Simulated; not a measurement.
A set of 12 reactions (substitution), with CCSD(T)/CBS values in kJ/mol:

```
                                                                                         reaction     ΔE
                                                         `FCC[SiH2]Cl` + HI → `FCCI` + `[SiH3]Cl`   39.4
                                       `C[CH2][Ge][O]C` + `OB(O)F` → `COB(O)F` + `C[CH2][Ge][OH]`    3.9
`C[CH](C)[In]([OH])[SH]` + `[CH3][Al]([SH])[Cl]` → `C[S][Al]([CH3])[Cl]` + `C[CH2][In]([OH])[SH]`   15.8
                                                        `C=CC(C)CC` + `BNC` → `BN(C)C=C` + `CCCC`    4.3
                                  `Cc1ccncc1C` + `F[Si](F)(S)Cl` → `CS[Si](F)(F)Cl` + `Cc1ccncc1`   20.5
                      `C[CH2][Al]([CH2]C)[CH2]C` + `N=C[SeH]` → `CC[Se]C=N` + `C[CH2][AlH][CH2]C`   15.9
                                                                   `FBCF` + CH₃OH → `COCBF` + H–F  -17.2
                                                              `CCCCS` + H₂Te → `CCC[TeH]` + CH₃SH   -2.5
                                             `C[Se]C(O)O` + `N[SiH3]` → `OC(O)N[SiH3]` + `C[SeH]`   -2.6
                                             `NC[SiH](N)N` + `O[SiH3]` → `NCO[SiH3]` + `N[SiH2]N`   43.6
                 `C[O][Ga]([OH])[Br]` + `N[SiH2][SiH3]` → `CN[SiH2][SiH3]` + `[OH][Ga]([OH])[Br]`  -19.0
                                                                        `FCS` + NH₃ → `NCS` + H–F   -8.2
```

Program: an electronic-structure code. Geometries: PBE0-D4/def2-TZVP. ΔE: electronic, gas phase. CBS: MP2 limit from def2 TZ/QZ plus the TZ coupled-cluster correction, frozen cores. This one scheme is used for every species. Functionals use def2-TZVPP. B3LYP here is the variant with VWN-RPA as its local correlation; programs differ in this. def2 core potentials past Kr. For Br, Ga, Ge, I, In, Se, Te outer-core shells are correlated without core-valence functions, which leaves a few kJ/mol of doubt a bond. Scalar relativity is left out up to krypton. Each species was taken in one conformer, which may not be the lowest.

(1) Give the mean, mean absolute and largest difference (level minus CCSD(T)/CBS, kJ/mol) for: PBE0-D4, B3LYP-D4, ωB97X-V, ωB97M-V, B2PLYP, r2SCAN, PBE0, HF/def2-TZVPP, MP2/def2-TZVPP, CCSD/def2-TZVPP, CCSD(T)/def2-TZVPP, HF/def2-QZVPP, MP2/CBS(def2), CCSD/CBS(def2). (An estimate is asked.)

The largest T1 diagnostic in the set is 0.014, for `C[CH2][Ge][O]C` (customary mark 0.02).

CCSD(T)/CBS is a level of theory with its own doubt, and the functionals carry their triple-zeta basis error, so these figures describe this set and don't rank the functionals.

Answers

(1) Computed: 
| level | mean | mean absolute | largest |
| --- | --- | --- | --- |
| PBE0-D4 | 0.7 | 3.7 | 8.0 |
| B3LYP-D4 | 0.7 | 4.5 | 11.9 |
| ωB97X-V | 1.4 | 5.1 | 11.3 |
| ωB97M-V | 2.3 | 4.4 | 10.0 |
| B2PLYP | 0.3 | 3.9 | 10.6 |
| r2SCAN | 1.6 | 4.7 | 14.8 |
| PBE0 | 0.4 | 4.7 | 9.1 |
| HF/def2-TZVPP | -0.5 | 9.5 | -23.0 |
| MP2/def2-TZVPP | -0.1 | 2.3 | 5.6 |
| CCSD/def2-TZVPP | 1.2 | 3.2 | -6.6 |
| CCSD(T)/def2-TZVPP | 0.9 | 2.2 | 5.0 |
| HF/def2-QZVPP | -0.6 | 9.4 | -23.1 |
| MP2/CBS(def2) | -1.0 | 3.4 | -6.8 |
| CCSD/CBS(def2) | 0.3 | 1.2 | -3.0 |

Wall-clock times of runs on species here (2 to 22 atoms): PBE0-D4/def2-TZVPP single point (47 runs), 0.15 to 13 s each on 2 to 4 threads, plus one NVIDIA H100 GPU for 7 of the runs; B97M-V/def2-TZVPP single point (39 runs), 0.45 to 21 s each on 2 to 4 threads, plus one NVIDIA H100 GPU for 4 of the runs; wB97M-V/def2-TZVPP single point (47 runs), 0.55 to 27 s each on 2 to 4 threads, plus one NVIDIA H100 GPU for 7 of the runs; CCSD(T)/def2-QZVPP single point (10 runs), 0.75 to 87 s each on 2 to 4 threads, plus one NVIDIA H100 GPU for 2 of the runs; PBE0-D4/def2-TZVP relaxation (47 runs), 0.76 to 79 s each on 2 to 4 threads, plus one NVIDIA H100 GPU for 8 of the runs; PBE0-D4/def2-TZVP vibrational analysis (36 runs), 1.2 s to 9.2 min each on 2 to 4 threads, plus one NVIDIA H100 GPU for 3 of the runs. They ran on various AMD EPYC, Arm Neoverse and Intel Xeon processors (where recorded). Some hosts and some GPUs were shared, so the times are rough. The program was a development build.
